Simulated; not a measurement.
`C[O][Al]([Cl])[O]C` + `[SiH3]O[Si]S` → `CS[Si]O[SiH3]` + `C[O][Al]([OH])[Cl]`  (substitution at a C–O bond)

Program: an electronic-structure code. Geometries: PBE0-D4/def2-TZVP. ΔE: electronic, gas phase. CCSD(T)/CBS is the MP2 limit (def2-TZVPP, def2-QZVPP) plus CCSD(T) − MP2 in def2-TZVPP, frozen cores. This one scheme is used for every species. Functionals use def2-TZVPP. B3LYP here is the variant with VWN-RPA as its local correlation; programs differ in this. One conformer a species, not always the lowest.

Problem. Is it downhill or uphill in electronic energy at CCSD(T)/CBS, and by how much? (Estimate.)

Solution. The program gave: Downhill: ΔE = -52.2 kJ/mol.

Problem. What do these levels give: B3LYP-D4, PBE, MP2/def2-TZVPP, SCS-MP2/def2-TZVPP, CCSD(T)/def2-TZVPP, HF/def2-QZVPP? (Best estimate.)

Solution. Computed: B3LYP-D4 -46.0, PBE -50.3, MP2/def2-TZVPP -55.1, SCS-MP2/def2-TZVPP -47.9, CCSD(T)/def2-TZVPP -47.3, HF/def2-QZVPP -30.2 kJ/mol.

Largest T1 diagnostic among the species: 0.015.

In def2-TZVPP, CCSD(T) changes the Hartree–Fock value by −16.8 kJ/mol (the triples alone add −3.5 kJ/mol) and MP2 changes it by −24.7 kJ/mol. The D4 term adds −4.5 kJ/mol with B3LYP and −2.3 kJ/mol with PBE0; it sums over pairs of atoms, weighted by their polarisabilities, and B3LYP, whose exchange is more repulsive, gets the larger term.

Wall-clock times of runs on species here (8 to 12 atoms): PBE0-D4/def2-TZVPP single point (4 runs), 2 to 3.7 s each on 2 to 4 threads, plus one NVIDIA H100 GPU for one of the runs; PBE0-D4/def2-TZVP vibrational analysis (3 runs), 86 s to 2.2 min each on 2 to 4 threads. They ran on various AMD EPYC and Intel Xeon processors. The hosts and some GPUs were shared, so the times are rough. The program was a development build.
